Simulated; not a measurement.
Spin polarisation of the 7p4 shell in Lv. Start: [Rn] 5f14 6d10 7s2 7p(up 2, down 2); electrons of 7p are moved from spin down to spin up, other shells keep equal spins. Calculated with a radial shooting solver on a logarithmic mesh with Libxc functionals: scalar-relativistic Kohn-Sham, r2SCAN, spin-polarised, spherical densities, finite nucleus; meta-GGA in the generalised Kohn-Sham scheme; Fermi nuclear charge, rms radius of each element as measured or else 0.836 A^(1/3) + 0.57 fm. Estimate the energy gained and the exchange splitting at a moment of 2 Bohr magnetons.

Answer. At moment 2 the spin-polarisation energy is -0.842 eV and the 7p exchange splitting 1.680 eV, that is 0.840 eV per Bohr magneton; E = -I m^2/4 would give I = 0.842 eV.

Cost: two timed runs behind this needed 0.25 s of wall time each, on one thread (processor not recorded).
